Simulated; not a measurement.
Minus the highest occupied eigenvalue as an estimate of the ionisation energy, Md40+ to Md59+. The LB94 potential has the -1/r tail that LDA and GGA lack but no energy functional. Method: non-relativistic Kohn-Sham, LB94 model potential, spin-polarised, spherical densities, point nucleus; open shells are filled with parallel spins first (spin-orbit coupling, left out, can overturn this in heavy ions); relativity is left out, which matters for an element this heavy; computed with a radial shooting solver on a logarithmic mesh with Libxc functionals.

| species | configuration | HOMO | -e(HOMO) (eV) | <r> (bohr) | IE, NIST (eV) | kind |
|---|---|---|---|---|---|---|
| Md40+ | [Kr] 4d10 4f14 5s1 | 5s up | 1495.3 | 0.573 | 1660 | theory |
| Md41+ | [Kr] 4d10 4f14 | 4f | 2022.5 | 0.284 | 1840 | theory |
| Md42+ | [Kr] 4d10 4f13 | 4f down | 2098.5 | 0.282 | 1930 | theory |
| Md43+ | [Kr] 4d10 4f12 | 4f down | 2175.6 | 0.279 | 2020 | theory |
| Md44+ | [Kr] 4d10 4f11 | 4f down | 2253.6 | 0.277 | 2110 | theory |
| Md45+ | [Kr] 4d10 4f10 | 4f down | 2332.5 | 0.275 | 2200 | theory |
| Md46+ | [Kr] 4d10 4f9 | 4f down | 2412.4 | 0.272 | 2290 | theory |
| Md47+ | [Kr] 4d10 4f8 | 4f down | 2493.2 | 0.270 | 2390 | theory |
| Md48+ | [Kr] 4d10 4f7 | 4f up | 2589.9 | 0.268 | 2480 | theory |
| Md49+ | [Kr] 4d10 4f6 | 4f up | 2673.3 | 0.266 | 2580 | theory |
| Md50+ | [Kr] 4d10 4f5 | 4f up | 2757.6 | 0.264 | 2680 | theory |
| Md51+ | [Kr] 4d10 4f4 | 4f up | 2842.8 | 0.262 | 2760 | theory |
| Md52+ | [Kr] 4d10 4f3 | 4f up | 2929.0 | 0.260 | 2860 | theory |
| Md53+ | [Kr] 4d10 4f2 | 4f up | 3016.0 | 0.258 | 2950 | theory |
| Md54+ | [Kr] 4d10 4f1 | 4f up | 3103.9 | 0.256 | 3050 | theory |
| Md55+ | [Kr] 4d10 | 4d | 3518.4 | 0.283 | 3513 | theory |
| Md56+ | [Kr] 4d9 | 4d down | 3598.9 | 0.281 | 3592 | theory |
| Md57+ | [Kr] 4d8 | 4d down | 3679.9 | 0.280 | 3675 | theory |
| Md58+ | [Kr] 4d7 | 4d down | 3761.4 | 0.279 | 3762 | theory |
| Md59+ | [Kr] 4d6 | 4d down | 3843.4 | 0.277 | 3845 | theory |

Reference values: NIST Atomic Spectra Database (exp. = measured, semi-emp. = semi-empirical, theory = theoretical value adopted there). Relativity is left out here, which matters for elements this heavy. Open shells are spherical and high-spin; term and fine-structure splittings are not resolved. For the highly charged ions the gap to NIST does not measure LB94 alone. Relativity, which these runs lack, binds the s electron of Md40+ more strongly by about 40 eV (Dirac minus Schroedinger energy of a one-electron ion with the same level; inner penetration adds to it), while NIST minus -e(HOMO) is 164.69 eV. Steps in the NIST column where removal passes from j = l + 1/2 to j = l - 1/2 have no counterpart in these runs.

Cost: 20 timed runs behind this needed 0.16 to 0.27 s of wall time each (median 0.17 s), on one thread (processor not recorded).
